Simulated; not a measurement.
Start from `OC1=C[Se]1` and change one atom or group to get `C1=C[Se]1`.

PBE0-D4/def2-TZVP geometries, multiplicity 1. Each molecule was computed in one conformer, which needn't be the lowest.

Scalar relativity is left out up to krypton.

```json
{"property": "HOMO energy (B3LYP/def2-TZVPP) / eV", "`OC1=C[Se]1`": "-5.24"}
{"property": "HOMO–LUMO gap (B3LYP/def2-TZVPP) / eV", "`OC1=C[Se]1`": "4.22"}
{"property": "HOMO energy (PBE/def2-TZVPP) / eV", "`OC1=C[Se]1`": "-4.32"}
{"property": "LUMO energy (PBE0/def2-TZVPP) / eV", "`OC1=C[Se]1`": "-0.78"}
{"property": "LUMO energy (ωB97M-V/def2-TZVPP) / eV", "`OC1=C[Se]1`": "1.26"}
{"property": "size of the dipole moment (B3LYP/def2-TZVPP) / D", "`OC1=C[Se]1`": "1.40"}
```

What does the change do to each property? (Best estimate.)

Computed: 
```
                                        property  `C1=C[Se]1`  shift
             HOMO energy (B3LYP/def2-TZVPP) / eV        -5.34  -0.10
           HOMO–LUMO gap (B3LYP/def2-TZVPP) / eV         4.51   0.29
               HOMO energy (PBE/def2-TZVPP) / eV        -4.45  -0.13
              LUMO energy (PBE0/def2-TZVPP) / eV        -0.59   0.19
           LUMO energy (ωB97M-V/def2-TZVPP) / eV         1.43   0.17
size of the dipole moment (B3LYP/def2-TZVPP) / D         2.16   0.76
```

With PBE0 the HOMO falls by 0.11 eV and the LUMO rises by 0.19 eV, so the gap widens by about 0.30 eV. PBE moves the HOMO by -0.13 eV and ωB97M-V by -0.11 eV. The zero-point energy changes by -14.0 kJ/mol with -3 modes. Dipoles are sizes alone; their direction can turn.

B3LYP here is the variant with VWN-RPA as its local correlation; programs differ in this.

Spin–orbit coupling is left out; it splits and shifts lone-pair levels of the heavy atoms by tenths of an eV.

Positive LUMOs are unbound, so they and the gaps depend on the basis.

Wall times of runs on species here (5 to 6 atoms): PBE0-D4/def2-TZVPP single point (2 runs), 2.3 to 3.2 s each; B97M-V/def2-TZVPP single point (2 runs), 4.6 to 7.5 s each; wB97M-V/def2-TZVPP single point (2 runs), 9 to 11 s each; PBE0-D4/def2-TZVP relaxation (2 runs), 15 to 22 s each; PBE0-D4/def2-TZVP vibrational analysis (2 runs), 25 to 73 s each. They ran on 2 threads of Arm Neoverse V2 or Intel Xeon Platinum 8375C. The hosts were shared, and the program was a development build.
